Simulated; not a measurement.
Mt, configuration [Rn] 5f14 6d7 7s2 (a chosen configuration; the ground configuration is not known).

Method: Dirac Kohn-Sham, Wu-Cohen GGA, spin-unpolarised, spherical densities, point nucleus; open shells are shared between the two j in proportion to 2j + 1; computed with a radial shooting solver on a logarithmic mesh with Libxc functionals.

Energy parts (eV):
| part | energy |
|---|---|
| total | -1199072.30 |
| kinetic | 1693461.50 |
| electron-nucleus | -3305523.57 |
| Hartree | 431073.70 |
| exchange-correlation | -18083.94 |

Orbitals (lengths in bohr, moments of r in powers of bohr; r(max) is where P^2 peaks; r(90%) holds 90 % of the orbital's charge):
| orbital | occ. | eigenvalue (eV) | r(90%) | r(max) | <r^2> | <r> |
|---|---|---|---|---|---|---|
| 1s1/2 | 2 | -178921.9 | 0.0195 | 0.005605 | 0.0001531 | 0.01026 |
| 2s1/2 | 2 | -35872.41 | 0.0681 | 0.03629 | 0.002190 | 0.04220 |
| 2p1/2 | 2 | -34718.48 | 0.0578 | 0.02420 | 0.001438 | 0.03314 |
| 2p3/2 | 4 | -25380.70 | 0.0751 | 0.03572 | 0.002592 | 0.04605 |
| 3s1/2 | 2 | -9524.408 | 0.166 | 0.1042 | 0.01445 | 0.1116 |
| 3p1/2 | 2 | -9012.120 | 0.159 | 0.09537 | 0.01274 | 0.1037 |
| 3p3/2 | 4 | -6767.396 | 0.190 | 0.1178 | 0.01874 | 0.1268 |
| 3d3/2 | 4 | -6036.788 | 0.169 | 0.08924 | 0.01375 | 0.1082 |
| 3d5/2 | 6 | -5642.186 | 0.177 | 0.09477 | 0.01528 | 0.1145 |
| 4s1/2 | 2 | -2671.327 | 0.344 | 0.2310 | 0.06521 | 0.2399 |
| 4p1/2 | 2 | -2432.199 | 0.343 | 0.2260 | 0.06379 | 0.2362 |
| 4p3/2 | 4 | -1799.886 | 0.402 | 0.2673 | 0.08827 | 0.2786 |
| 4d3/2 | 4 | -1447.742 | 0.399 | 0.2534 | 0.08424 | 0.2704 |
| 4d5/2 | 6 | -1343.273 | 0.415 | 0.2641 | 0.09128 | 0.2818 |
| 4f5/2 | 6 | -880.2450 | 0.399 | 0.2168 | 0.07908 | 0.2616 |
| 4f7/2 | 8 | -849.8776 | 0.406 | 0.2214 | 0.08220 | 0.2669 |
| 5s1/2 | 2 | -668.8632 | 0.673 | 0.4625 | 0.2555 | 0.4777 |
| 5p1/2 | 2 | -565.7748 | 0.693 | 0.4689 | 0.2679 | 0.4881 |
| 5p3/2 | 4 | -388.9774 | 0.812 | 0.5477 | 0.3689 | 0.5732 |
| 5d3/2 | 4 | -244.5376 | 0.882 | 0.5691 | 0.4233 | 0.6110 |
| 5d5/2 | 6 | -219.2856 | 0.920 | 0.5918 | 0.4605 | 0.6373 |
| 6s1/2 | 2 | -112.1724 | 1.41 | 0.9313 | 1.112 | 0.9986 |
| 6p1/2 | 2 | -77.3457 | 1.54 | 0.9874 | 1.308 | 1.080 |
| 5f5/2 | 6 | -51.8451 | 1.17 | 0.6494 | 0.6918 | 0.7683 |
| 5f7/2 | 8 | -46.9346 | 1.20 | 0.6628 | 0.7285 | 0.7879 |
| 6p3/2 | 4 | -43.6902 | 1.91 | 1.190 | 1.986 | 1.329 |
| 7s1/2 | 2 | -8.2788 | 3.92 | 2.268 | 8.098 | 2.671 |
| 6d3/2 | 2.8 | -7.3126 | 2.91 | 1.486 | 4.197 | 1.888 |
| 6d5/2 | 4.2 | -5.1079 | 3.23 | 1.587 | 5.107 | 2.071 |

The highest occupied level is 6d5/2 at -5.108 eV. The density falls to 0.001 e/bohr^3 at r = 4.53 bohr. Summed over all electrons, <r^2> = 82.06 bohr^2, which gives a Langevin (diamagnetic) susceptibility term of -65 x 10^-6 cm^3/mol.

Cost: the calculation behind this took 0.31 s on one thread (processor not recorded).
